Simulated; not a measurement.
Z-matrix (Å, degrees):
```
B
C 1 1.523
Sb 1 2.624 2 58.0
C 1 1.570 2 125.9 3 98.9
Ga 1 2.508 2 111.0 3 -34.0
H 1 1.241 2 115.7 3 -91.7
H 2 1.088 1 119.4 3 -109.1
H 2 1.087 1 120.4 3 103.6
H 3 1.708 1 80.8 2 111.8
H 4 1.098 1 107.5 2 100.3
H 4 1.092 1 112.8 2 -17.8
H 4 1.093 1 114.3 2 -142.2
O 5 1.803 1 116.8 2 -61.0
H 5 1.566 1 106.4 2 161.4
H 13 0.959 5 113.6 1 -121.5
```

Charge 0, multiplicity 1. Sb takes the def2 core potential.

Q: List the PBE0/def2-TZVPP orbital energies in eV. (Best estimate.)

A: Computed: Occupied: -10147.02, -1252.85, -1109.02, -1108.95, -1108.92, -521.85, -278.37, -277.49, -184.58, -156.77, -151.18, -108.33, -108.24, -108.20, -104.15, -103.97, -103.91, -35.88, -35.84, -35.82, -35.74, -35.72, -26.90, -23.24, -23.18, -23.12, -23.06, -22.87, -20.37, -19.22, -15.57, -14.18, -13.08, -12.41, -11.61, -11.29, -10.83, -9.98, -9.43, -9.00, -8.72, -8.40, -7.76, -6.98. Lowest empty: -1.09, -0.66, -0.10, 0.25, 0.74, 1.36, 1.49, 1.90.
